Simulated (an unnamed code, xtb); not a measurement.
Isomers of C5H10AlF in order of energy

7 gas-phase structures of C5H10AlF, from a drawn sample of its isomers (lower ones may exist). Each was relaxed with GFN2-xTB; where two conformers were screened, the lower at r2SCAN-D4/def2-SVP is listed:

A. `C=C(CC)[CH2][AlH][F]`, a singlet
B. `[F][Al]1[CH2]CCC[CH2]1`, a singlet
C. `C=C[C@H](C)[CH2][AlH][F]`, a singlet
D. `C[C@@H]1CC[CH2][Al]1[F]`, a singlet
E. `C=[C](CCC)[AlH][F]`, a singlet
F. `C=C(C)[C@H](C)[AlH][F]`, a singlet
G. `CCC/C=[CH]/[AlH][F]`, a singlet

Q: Make a reasoned guess at their ranking by r2SCAN-D4/def2-SVP single-point energy.

A: Calculated order at r2SCAN-D4/def2-SVP: B (0.000), D (0.255), G (0.936), A (0.944), C (0.961), E (1.046), F (1.113) eV. Less than 1 kcal/mol parts G and A; A and C, so the order within those pairs means little.

Energies above the lowest of each column, in eV; the last columns are at B3LYP-D3(BJ)/def2-SVP geometries and were run for some of them only (a dash: not run or not comparable):

```json
{"structure": "B", "GFN2-xTB": "0.000", "HF/STO-3G": "0.000", "r2SCAN-D4/def2-SVP": "0.000", "B3LYP-D3(BJ)/def2-SVP": "0.000", "CCSD(T)/def2-SVP + ΔMP2/def2-TZVPP": "0.000"}
{"structure": "D", "GFN2-xTB": "0.188", "HF/STO-3G": "0.427", "r2SCAN-D4/def2-SVP": "0.255", "B3LYP-D3(BJ)/def2-SVP": "0.273", "CCSD(T)/def2-SVP + ΔMP2/def2-TZVPP": "0.235"}
{"structure": "G", "GFN2-xTB": "0.245", "HF/STO-3G": "2.217", "r2SCAN-D4/def2-SVP": "0.936", "B3LYP-D3(BJ)/def2-SVP": "–", "CCSD(T)/def2-SVP + ΔMP2/def2-TZVPP": "–"}
{"structure": "A", "GFN2-xTB": "0.111", "HF/STO-3G": "2.531", "r2SCAN-D4/def2-SVP": "0.944", "B3LYP-D3(BJ)/def2-SVP": "–", "CCSD(T)/def2-SVP + ΔMP2/def2-TZVPP": "–"}
{"structure": "C", "GFN2-xTB": "0.278", "HF/STO-3G": "2.391", "r2SCAN-D4/def2-SVP": "0.961", "B3LYP-D3(BJ)/def2-SVP": "–", "CCSD(T)/def2-SVP + ΔMP2/def2-TZVPP": "–"}
{"structure": "E", "GFN2-xTB": "0.266", "HF/STO-3G": "2.363", "r2SCAN-D4/def2-SVP": "1.046", "B3LYP-D3(BJ)/def2-SVP": "–", "CCSD(T)/def2-SVP + ΔMP2/def2-TZVPP": "–"}
{"structure": "F", "GFN2-xTB": "0.304", "HF/STO-3G": "2.583", "r2SCAN-D4/def2-SVP": "1.113", "B3LYP-D3(BJ)/def2-SVP": "–", "CCSD(T)/def2-SVP + ΔMP2/def2-TZVPP": "–"}
```

Every level run on B puts it lowest or level with the lowest. Some further structures that were screened fall inside this span and aren't listed. Flexible structures stand in one conformer each, not always the lowest. Frequencies (GFN2-xTB) were run for B, D alone. ΔMP2 is the change of the MP2 energy from the smaller to the larger basis.

Over these structures GFN2-xTB departs from r2SCAN-D4/def2-SVP by 0.296 eV on average once a common shift is removed. The r2SCAN-D4/def2-SVP energy: about 2.2 s on a shared host (unnamed code).

Hardware for the timed runs behind this: 4 threads of Arm Neoverse V1. The machines were shared, and the unnamed code was a development build.
